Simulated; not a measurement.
Consider the ligand exchange at the Si–C bond: `NC#C[SiH3]` + `OCO` → `OCO[SiH3]` + `C#CN`.

Gas-phase electronic energies from the program, PBE0-D4/def2-TZVP geometries. CBS: MP2 limit from def2 TZ/QZ plus the TZ coupled-cluster correction, frozen cores. This one scheme is used for every species. DFT in def2-TZVPP. One conformer a species, not always the lowest.

CCSD(T)/CBS gives -0.31 eV.

Another level gave -0.25 eV. Which?
A. PBE/def2-TZVPP
B. r2SCAN-D4/def2-TZVPP
C. HF/def2-TZVPP
D. B2PLYP/def2-TZVPP

B. r2SCAN-D4 -0.25, HF/def2-TZVPP -0.42, B2PLYP -0.30, PBE -0.16 eV.

Largest T1 diagnostic among the species: 0.013.

From PBE to PBE0 (25 % exact exchange), in def2-TZVPP and without D4, ΔE moves by −0.04 eV. In def2-TZVPP, CCSD(T) changes the Hartree–Fock value by +0.12 eV (the triples alone add +0.03 eV) and MP2 changes it by +0.13 eV.

CCSD(T)/CBS has its own doubt, a few kJ/mol and more with outer-core shells, so smaller differences from it don't rank the levels.

Wall times of runs on species here: PBE0-D4/def2-TZVP vibrational analysis (3 runs), 15 s to 2.4 min each. They ran on 2 threads of Arm Neoverse V1 (where recorded). Some shared hosts; development build.
